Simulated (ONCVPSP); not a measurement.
PBE ONCV dataset for Ge, scalar-relativistic all-electron reference.

The input file (ONCVPSP 4.0.1):

```
# ATOM AND REFERENCE CONFIGURATION
# atsym  z   nc   nv     iexc    psfile
  Ge 32.00    5    3        4      upf
#
#   n    l    f
    1    0    2.00
    2    0    2.00
    2    1    6.00
    3    0    2.00
    3    1    6.00
    3    2   10.00
    4    0    2.00
    4    1    2.00
#
# PSEUDOPOTENTIAL AND OPTIMIZATION
# lmax
    2
#
#   l,   rc,      ep,       ncon, nbas, qcut
    0    1.00    0.00    4    7    5.20
    1    2.10    0.00    4    7    4.20
    2    1.00    0.00    4    9   15.30
#
# LOCAL POTENTIAL
# lloc, lpopt,  rc(5),   dvloc0
    0    5    1.00    0.00
#
# VANDERBILT-KLEINMAN-BYLANDER PROJECTORs
# l, nproj, debl
    0    0    0.50
    1    2    1.50
    2    3    0.30
#
# MODEL CORE CHARGE
# icmod, fcfact, rcfact
    0    0.00    0.00
#
# LOG DERIVATIVE ANALYSIS
# epsh1, epsh2, depsh
   -3.00    5.00    0.02
#
# OUTPUT GRID
# rlmax, drl
    6.00    0.01
#
# TEST CONFIGURATIONS
# ncnf
    4
# nvcnf
#   n    l    f
    3
    3    2   10.00
    4    0    2.00
    4    1    1.00
#
    3
    3    2   10.00
    4    0    2.00
    4    1    0.00
#
    3
    3    2   10.00
    4    0    1.00
    4    1    0.00
#
    3
    3    2   10.00
    4    0    1.00
    4    1    3.00
#
```

Command:

```bash
oncvpsp.x < Ge.dat > Ge.out
```

Resulting log (shortened: citation, most of the input echo, consistency checks and plot data are left out):

```
ONCVPSP  (Optimized Norm-Conservinng Vanderbilt PSeudopotential)
scalar-relativistic version 4.0.1

#   n    l    f        energy (Ha)
    1    0    2.00    -4.0281571E+02
    2    0    2.00    -5.0412488E+01
    2    1    6.00    -4.4051811E+01
    3    0    2.00    -6.1919266E+00
    3    1    6.00    -4.2489733E+00
    3    2   10.00    -1.0771536E+00
    4    0    2.00    -4.3112376E-01
    4    1    2.00    -1.4315416E-01

Reference configufation results
  iterations    25
  all-electron total energy (Ha)   -2.09883316D+03

Begin loop to  construct optimized pseudo wave functions
and semi-local pseudopoentials for all angular momenta

Calculating optimized projector #   1

 for l=   0

    Fraction of norm inside rc  0.045892
    Optimizing pswf for qcut=   5.19 a_B^-1,  ecut=  13.48 Ha

optimize: ERROR ps0norm > uunorm, code will stop
```

The run stopped because the continuity conditions at rc already need more norm inside rc than the all-electron wave has, so norm conservation cannot be met.

The run took about 0.28 s on one core of a shared server CPU.
